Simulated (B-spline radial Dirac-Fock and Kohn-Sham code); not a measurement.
**No⁴⁷⁺: eigenvalues, ΔSCF and the reference**

System: No⁴⁷⁺, [Kr] 4d10 4f9.

The density-functional columns are spherical, spin-unpolarised Dirac-Kohn-Sham results without Breit or QED terms: −ε is minus the orbital energy of the initial state and ΔSCF the difference of two total energies. The reference in the last column comes from Dirac-Fock (average of configuration) total-energy differences with a finite nucleus, the Breit interaction including its frequency dependence, and self-energy and vacuum-polarisation corrections. All numbers are from an atomic code on a B-spline grid, in eV; a selection of levels is shown. For the 1s level of heavy atoms much of the gap between ΔSCF and the reference is the Breit and QED part, -1065.2 eV here; for other levels the error of the functional can be larger.

```
level    LDA −ε  LDA ΔSCF  Dirac-Fock
    K  151398.5  152349.1    151271.4
   L1   31072.9   31280.4     31279.2
   L2   30200.3   30469.1     30308.9
   L3   23715.3   23914.6     23897.8
   M1    9538.6    9617.2      9685.6
   M2    9129.0    9213.4      9245.2
   M3    7582.2    7654.5      7702.8
   M4    6940.0    7024.1      7034.9
   M5    6646.3    6726.7      6745.6
   N1    3880.1    3922.0      3962.8
   N2    3688.4    3730.9      3757.4
   N3    3229.8    3268.1      3299.0
   N4    2929.9    2969.3      2980.3
   N5    2845.6    2884.0      2896.7
 N6,7    2449.8    2491.2      2489.8
```

Values without a named source are computed, but for edge energies of neutral atoms, which are taken from tables.
